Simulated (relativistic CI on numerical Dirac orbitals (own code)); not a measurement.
## Sensitivity of the levels of Og⁹⁹⁺ to α and to the nuclear radius

Calculated at this level of theory: Dirac-Coulomb-Breit CI, separate exchange-only KLI orbitals for each configuration, derivatives by finite differences, unscaled Slater integrals, QED left out (own radial code, finite nucleus).

Configuration list (outside the closed core [Ne]): 3s2.3p6.3d, 3s2.3p5.3d2, 3s.3p6.3d2, 3s2.3p6.4s, 3s2.3p6.4p, 3p6.3d3, 3p5.3d4. Double excitations out of closed p, d and f shells are left out; levels of such configurations are missing from the list, as are those of other unlisted configurations, and high levels can miss mixing partners.

With x = (α/α₀)² − 1 an excitation energy changes as ω = ω₀ + qx; K = 2q/ω₀ is the relative enhancement. Terms are leading LS components, so labels can repeat. The field-shift factor is F = δν/δ⟨r²⟩ for the transition from the lowest level.

Lowest level 3s2.3p6.3d 2D_3/2.

| Level | ω₀ (cm⁻¹) | q (cm⁻¹) | F (GHz/fm²) |
| --- | --- | --- | --- |
| 3s2.3p5.3d2 4D°_3/2 | 3892388 | 560700 | 1830 |
| 3s2.3p5.3d2 4D°_1/2 | 3979053 | 581300 | 1850 |
| 3s2.3p5.3d2 2G°_7/2 | 3986775 | 509800 | 1830 |
| 3s2.3p5.3d2 4F°_5/2 | 3987494 | 539100 | 1840 |
| 3s2.3p5.3d2 2P°_3/2 | 4396035 | 609500 | 1880 |
| 3s2.3p6.3d 2D_5/2 | 5348403 | 5.653e+06 | 2360 |
| 3s2.3p5.3d2 4D°_5/2 | 9138635 | 6.186e+06 | 4180 |
| 3s2.3p5.3d2 4G°_9/2 | 9165279 | 6.133e+06 | 4180 |
| 3s2.3p5.3d2 4F°_7/2 | 9238857 | 6.161e+06 | 4190 |
| 3s2.3p5.3d2 2H°_11/2 | 9301686 | 6.091e+06 | 4180 |
| 3s2.3p5.3d2 4D°_3/2 | 9317548 | 6.19e+06 | 4190 |
| 3s2.3p5.3d2 4P°_5/2 | 9328569 | 6.171e+06 | 4200 |
| 3s2.3p5.3d2 2G°_7/2 | 9348517 | 6.143e+06 | 4200 |
| 3s2.3p5.3d2 2S°_1/2 | 9477803 | 6.201e+06 | 4210 |
| 3s2.3p5.3d2 2G°_7/2 | 9523696 | 6.166e+06 | 4220 |
| 3s2.3p5.3d2 4D°_5/2 | 9560772 | 6.201e+06 | 4230 |
| 3s2.3p5.3d2 2G°_9/2 | 9577118 | 6.143e+06 | 4220 |
| 3s2.3p5.3d2 4S°_3/2 | 9630944 | 6.226e+06 | 4240 |
| 3s2.3p5.3d2 2D°_3/2 | 9892688 | 6.239e+06 | 4170 |
| 3s2.3p5.3d2 2F°_5/2 | 9952706 | 6.203e+06 | 4250 |
| 3s2.3p5.3d2 2P°_1/2 | 10031967 | 6.225e+06 | 4230 |
| 3s2.3p5.3d2 4G°_11/2 | 14485996 | 1.176e+07 | 6540 |
| 3s2.3p5.3d2 2D°_5/2 | 14637340 | 1.181e+07 | 6560 |

At this charge energies of transitions that change n are usually good to better than 1 %, and those within a shell (Δn = 0) to a few per cent.

**Question.** Which transition from the lowest level has the largest |K|?

**Answer.** 3s2.3p6.3d 2D_5/2 at 5348403 cm⁻¹, K = 2.11.
